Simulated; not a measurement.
A set of 12 reactions (group exchange), with CCSD(T)/CBS values in kJ/mol:

```tsv
reaction	ΔE
`C[O][Ga]([OH])[O]C` + `O=CCCl` → `C[O][Ga]([OH])[Cl]` + `COCC=O`	-55.9
`[OH][GeH]([F])[GeH3]` + `C[SiH2]F` → `F[SiH2][CH2][GeH3]` + `[OH][GeH2][F]`	35.2
`[SiH3][SiH2][SiH2][SiH2][GeH2][SiH3]` + GeH₄ → `[SiH3][GeH2][SiH2][SiH2][GeH3]` + `[SiH3][SiH3]`	-7.4
`C[N](C)[In]([OH])[F]` + `CC(C)=O` → `[CH3][In]([OH])[F]` + `CC(=O)N(C)C`	-47.9
`C#CB(C)CCl` + `COC(F)F` → `C#CB(C)F` + `COC(F)CCl`	-149.8
`CCCCCCC` + `CC=O` → `CCCC=O` + `CCCCC`	0.1
`CCCSC` + `CC` → `CCCCSC` + CH₄	-9.4
`O[Si](O)(Cl)[SiH2]Cl` + `C[SiH2]Cl` → `O[Si](O)(Cl)C[SiH2]Cl` + `[SiH3]Cl`	-31.7
`CC[Se]BF` + `C#C` → `C#C[Se]BF` + `CC`	8.5
`N[SiH]([SiH3])O[SiH3]` + `BF` → `N[SiH]([SiH3])BF` + `O[SiH3]`	150.9
`C[S][AlH][OH]` + `OCCN[SiH3]` → `[OH][AlH][CH2]N[SiH3]` + `CSCO`	127.7
`ClCC(Cl)CCl` + CH₄ → `CCC(Cl)CCl` + HCl	-23.8
```

Calculated with an electronic-structure code (gas phase, PBE0-D4/def2-TZVP geometries, no zero-point term in ΔE). CCSD(T)/CBS is the MP2 limit (def2-TZVPP, def2-QZVPP) plus CCSD(T) − MP2 in def2-TZVPP, frozen cores. This one scheme is used for every species. Functionals use def2-TZVPP. B3LYP here is the variant with VWN-RPA as its local correlation; programs differ in this. Elements past krypton have def2 core potentials. For Ga, Ge, In, Se outer-core shells are correlated without core-valence functions, which leaves a few kJ/mol of doubt a bond. Scalar relativity is left out up to krypton. Each species was taken in one conformer, which may not be the lowest.

(1) Give the mean, mean absolute and largest difference (level minus CCSD(T)/CBS, kJ/mol) for: PBE-D4, PBE0-D4, ωB97X-V, ωB97M-V, B2PLYP, B3LYP, MP2/def2-TZVPP, SCS-MP2/def2-TZVPP, CCSD/def2-TZVPP, HF/def2-QZVPP, MP2/def2-QZVPP, SCS-MP2/def2-QZVPP, HF/CBS(def2), CCSD/CBS(def2). (Estimate.)

The largest T1 diagnostic in the set is 0.016, for `[CH3][In]([OH])[F]` (customary mark 0.02).

CCSD(T)/CBS is a level of theory with its own doubt, and the functionals carry their triple-zeta basis error, so these figures describe this set and don't rank the functionals.

Results:

(1) The calculation gave: 
| level | mean | mean absolute | largest |
| --- | --- | --- | --- |
| PBE-D4 | -1.5 | 10.6 | -25.4 |
| PBE0-D4 | -1.7 | 8.0 | -17.5 |
| ωB97X-V | -1.0 | 3.6 | -8.6 |
| ωB97M-V | -1.8 | 3.8 | -10.9 |
| B2PLYP | -0.2 | 4.1 | -9.5 |
| B3LYP | 0.0 | 7.0 | 13.7 |
| MP2/def2-TZVPP | -1.4 | 3.6 | 7.9 |
| SCS-MP2/def2-TZVPP | -0.3 | 3.4 | 10.0 |
| CCSD/def2-TZVPP | -0.6 | 2.4 | 5.4 |
| HF/def2-QZVPP | 2.1 | 8.3 | 23.5 |
| MP2/def2-QZVPP | -0.8 | 3.1 | 8.7 |
| SCS-MP2/def2-QZVPP | 0.2 | 3.3 | 10.6 |
| HF/CBS(def2) | 2.1 | 8.3 | 23.8 |
| CCSD/CBS(def2) | 0.3 | 1.6 | 3.5 |

Wall times of runs on species here (2 to 23 atoms): PBE-D4/def2-TZVPP single point (46 runs), 0.25 to 40 s each on 2 to 4 threads, plus one NVIDIA H100 GPU for 13 of the runs; wB97X-V/def2-TZVPP single point (46 runs), 0.6 to 28 s each on 2 to 4 threads, plus one NVIDIA H100 GPU for 13 of the runs; MP2/def2-QZVPP single point (37 runs), 3 to 47 s each on 2 to 4 threads, plus one NVIDIA H100 GPU for 14 of the runs; PBE0-D4/def2-TZVP vibrational analysis (28 runs), 1.5 s to 5.4 min each on 2 to 4 threads, plus one NVIDIA H100 GPU for 3 of the runs. They ran on various AMD EPYC, Arm Neoverse and Intel Xeon processors (where recorded). Some hosts and some GPUs were shared, so the times are rough. The program was a development build.
